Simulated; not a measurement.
Ligand exchange: C2H7N + CH6O2Sn → C2H7NO + CH6OSn

Species: C2H7N (ethanamine) `CCN`, singlet; CH6O2Sn `C[O][SnH2][OH]`, singlet; C2H7NO (ethanolamine) `NCCO`, singlet; CH6OSn `C[O][SnH3]`, singlet. The partners trade H for OH: C–H and Sn–OH bonds give way to C–OH and Sn–H.

Shapes, held fixed at every level: PBE0-D4/def2-TZVP. Flexible molecules stand in one conformer, not always the lowest. Programs: an electronic-structure code. Electronic energies: no zero-point or thermal term.

**Question.** Estimate ΔE of this reaction.

**Answer.** The highest level, CCSD(T)/def2-TZVPP, gives ΔE = +102.0 kJ/mol; the levels span +97.8 to +110.0. The column of differences is taken from that level and isn't an error. No measured value is set beside it here. For atoms past krypton def2 sets carry core potentials with scalar relativity. Outer-core shells of Sn are correlated, in sets that cover them unevenly.

```csv
level,kind,ΔE (kJ/mol),less CCSD(T)/def2-TZVPP
HF/def2-TZVPP,Hartree–Fock,+99.9,-2.1
PBE-D4/def2-TZVPP,GGA,+100.2,-1.8
PBE0-D4/def2-TZVPP,global hybrid,+97.8,-4.2
wB97M-V/def2-TZVPP,range-separated hybrid,+100.2,-1.8
wB97X-V/def2-TZVPP,range-separated hybrid,+99.7,-2.3
MP2/def2-TZVPP,perturbation theory,+110.0,+8.0
CCSD/def2-TZVPP,coupled cluster or CI,+101.0,-1.0
CCSD(T)/def2-TZVPP,coupled cluster or CI,+102.0,0.0
```

Timing: 23 timed runs behind this (inputs of 9 to 11 atoms) took 1.2 s to 4.9 min of wall time each (median 7.5 s), on 2 threads of AMD EPYC 7R13 (where recorded), plus one NVIDIA H100 GPU for 2 of the runs. Some hosts and some GPUs were shared with other jobs. The program was a development build.
